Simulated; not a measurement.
Reactions of BFH₇NSi₂ (`FBN([SiH3])[SiH3]`).

Gas-phase electronic energies from the program, PBE0-D4/def2-TZVP geometries. CCSD(T)/CBS adds triple-zeta CCSD(T) − MP2 to the extrapolated MP2 energy (def2 sets, frozen cores). This one scheme is used for every species. DFT in def2-TZVPP. def2 core potentials past Kr. For Cd, Ge, Se outer-core shells are correlated without core-valence functions, which leaves a few kJ/mol of doubt a bond. Scalar relativity is left out up to krypton. Each species was taken in one conformer, which may not be the lowest.

| reaction | PBE-D4 (kcal/mol) | CCSD/CBS(def2) (kcal/mol) | r2SCAN-D4 (kcal/mol) | CCSD(T)/CBS(def2) (kcal/mol) |
| --- | --- | --- | --- | --- |
| `FBN([SiH3])[SiH3]` + CH₄ → `CBF` + `[SiH3]N[SiH3]` | 27.7 | 27.8 | 28.5 | 28.4 |
| `FBN([SiH3])[SiH3]` + CH₄ → `CBN([SiH3])[SiH3]` + H–F | 34.9 | 35.8 | 37.9 | 35.2 |
| `FBN([SiH3])[SiH3]` + `O[Si](O)(F)O[SiH3]` → `O[Si](F)(O[SiH3])O[SiH3]` + `FBN[SiH3]` | -12.3 | -14.5 | -13.9 | -13.6 |
| `FBN([SiH3])[SiH3]` → `FBN[SiH3]` + `[SiH2]` | 66.1 | 66.3 | 71.2 | 67.5 |
| `FBN([SiH3])[SiH3]` + `N=C(N)O` → `N/C(O)=N\[SiH3]` + `FBN[SiH3]` | -6.0 | -4.7 | -6.2 | -4.5 |
| `FBN([SiH3])[SiH3]` + H₂ → `BN([SiH3])[SiH3]` + H–F | 30.1 | 28.6 | 32.5 | 29.0 |
| `FBN([SiH3])[SiH3]` + `[OH][GeH]` → `[SiH3][O][GeH]` + `FBN[SiH3]` | -9.5 | -11.6 | -10.8 | -10.8 |
| `FBN([SiH3])[SiH3]` + `CC[SiH2]O` → `CC[SiH2]O[SiH3]` + `FBN[SiH3]` | -12.9 | -15.0 | -14.5 | -14.2 |
| `FBN([SiH3])[SiH3]` + `CC[SeH]` → `CC[Se]BF` + `[SiH3]N[SiH3]` | 9.5 | 11.4 | 10.4 | 11.0 |
| `FBN([SiH3])[SiH3]` + `[OH][Cd][F]` → `[F][Cd][O][SiH3]` + `FBN[SiH3]` | -11.8 | -14.4 | -14.0 | -13.6 |

Largest T1 diagnostic: 0.017, for `[OH][Cd][F]`.

Wall times of runs on species here (2 to 15 atoms): PBE0-D4/def2-TZVPP single point (22 runs), 0.05 to 9.5 s each on 2 to 4 threads, plus one NVIDIA H100 GPU for 3 of the runs; PBE0-D4/def2-TZVP vibrational analysis (18 runs), 0.15 s to 3.5 min each on 2 to 4 threads, plus one NVIDIA H100 GPU for one of the runs. They ran on various AMD EPYC, Arm Neoverse and Intel Xeon processors (where recorded). Some hosts and some GPUs were shared, so the times are rough. The program was a development build.
